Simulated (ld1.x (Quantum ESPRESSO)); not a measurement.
# What one change does to a pseudopotential (At (Z = 85), TM)

ld1.x (Quantum ESPRESSO) 7.5 input, shortened:

```
&input
   title='At', zed=85., rel=1, dft='PBE', iswitch=3,
   config='[Xe] 4f14 5d10 6s2 6p5'
 /
 &inputp
   pseudotype=2, tm=.true., lloc=1,
   nlcc=.true.
 /
3
6S  1  0   2.00   0.00  1.30  1.30  0.0
5D  3  2  10.00   0.00  1.90  1.90  0.0
6P  2  1   5.00   0.00  1.65  1.65  0.0
 &test
   configts(1)='5d10 6s2 6p5'
 /
```

All-electron outer shells of the reference configuration (PBE, scalar-relativistic, ld1.x):

```tsv
shell	level (eV)	outermost node (bohr)	outermost maximum (bohr)
5s	-186.52	0.43	0.74
5p	-116.83	0.46	0.82
5d	-39.62	0.49	0.97
6s	-19.37	0.93	1.70
6p	-6.67	1.07	2.19
```

Change: core correction a·sin(br)/r model core inside 1.08 bohr.

Cutoffs: the cutoffs (Ry, on a coarse ladder) from which the occupation-weighted sum of valence levels, in a spherical-Bessel basis at the reference potential, stays within 10 and 1 mRy of its value at 400 Ry; they do not see the model core or the augmentation charge, which bear on the density cutoff. Errors are all-electron minus pseudo energies relative to the spin-unpolarised reference configuration.

Predict the effect on cutoff, ghosts and configuration errors.

The potential gets neither clearly harder nor softer (140 Ry and 230 Ry → 140 Ry and 230 Ry); both files keep a bound ghost (s); of the 7 tests that both files solve, the error grows in 2 and shrinks in 1 by more than 15 % and 0.3 meV (median size 8.6 → 8.7 meV). The default core radius of the base comes out at 0.78 bohr. A wider model core is smoother and lowers the density cutoff, which this test does not measure.

| quantity | base | changed |
| --- | --- | --- |
| cutoff, loose | 140 Ry | 140 Ry |
| cutoff, tight | 230 Ry | 230 Ry |
| bound ghosts | s | s |
| error for 5d10 6s2 6p4, meV [ΔE 10.48 eV] | +0.1 | +0.1 |
| error for 5d10 6s2 6p3, meV [ΔE 29.19 eV] | +8.6 | +8.7 |
| error for 5d10 6s2 6p2, meV [ΔE 56.81 eV] | +19 | +20 |
| error for 5d10 6s1 6p5, meV [ΔE 24.02 eV] | 0.0 | +3.6 |
| error for 5d9 6s2 6p6, meV [ΔE 34.75 eV] | -62 | -62 |
| error for 5d10 6s2 6p1, meV [ΔE 93.93 eV] | +2.0 | +2.5 |
| error for 5d10 6s1 6p6, meV [ΔE 12.87 eV] | -17 | -13 |
| s: phases at 2.04 bohr within 0.05 rad from the reference energy up to (Ry; the scan ends near 5) | 5.0 | 5.0 |
| p: phases at 2.04 bohr within 0.05 rad from the reference energy up to (Ry; the scan ends near 5) | 0.5 | 0.5 |
| d: phases at 2.04 bohr within 0.05 rad from the reference energy up to (Ry; the scan ends near 5) | 0.2 | 0.2 |

 A true bound ghost makes a file unfit for plane-wave use even where its test errors are small: the radial tests pick states by their node count and pass the ghost by.

Two timed runs behind this took 1.5 s of wall time each, on one thread (processor not recorded).
